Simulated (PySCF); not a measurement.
C₂H₆Cl₄Ga₂O₂, neutral, multiplicity 1. Atoms are numbered in the order given.

```xyz
16

Ga     0.0000     0.0000     1.4579
Ga     0.0000     0.0000    -1.4579
O     -1.1228     0.5279     0.0000
C     -2.0767     1.5980     0.0000
H     -1.9258     2.2218     0.8937
H     -3.0952     1.1820     0.0000
H     -1.9258     2.2218    -0.8937
Cl     0.6200     1.7490     2.5268
Cl    -0.6200    -1.7490     2.5268
O      1.1228    -0.5279     0.0000
C      2.0767    -1.5980     0.0000
H      1.9258    -2.2218    -0.8937
H      1.9258    -2.2218     0.8937
H      3.0952    -1.1820     0.0000
Cl     0.6200     1.7490    -2.5268
Cl    -0.6200    -1.7490    -2.5268
```
Charge 0, spin multiplicity 1.

The structure is a stationary point at r2SCAN-D4/def2-SVP. The isomer is the one that the SMILES or the coordinates give; other isomers of the formula were not compared. One conformer was computed; it need not be the lowest.

All values below come from PBE/def2-SVP (PySCF).

ESP charges are fitted to the potential on shells at 1.4 to 2.0 van der Waals radii. Atomic charges (e):

```tsv
atom	ESP fit	meta-Löwdin
Ga1	0.26	0.67
Ga2	0.26	0.67
O3	-0.18	-0.47
C4	0.05	-0.09
H5	0.06	0.12
H6	0.07	0.12
H7	0.06	0.12
Cl8	-0.16	-0.23
Cl9	-0.16	-0.23
O10	-0.18	-0.47
C11	0.05	-0.09
H12	0.06	0.12
H13	0.06	0.12
H14	0.07	0.12
Cl15	-0.16	-0.23
Cl16	-0.16	-0.23
```
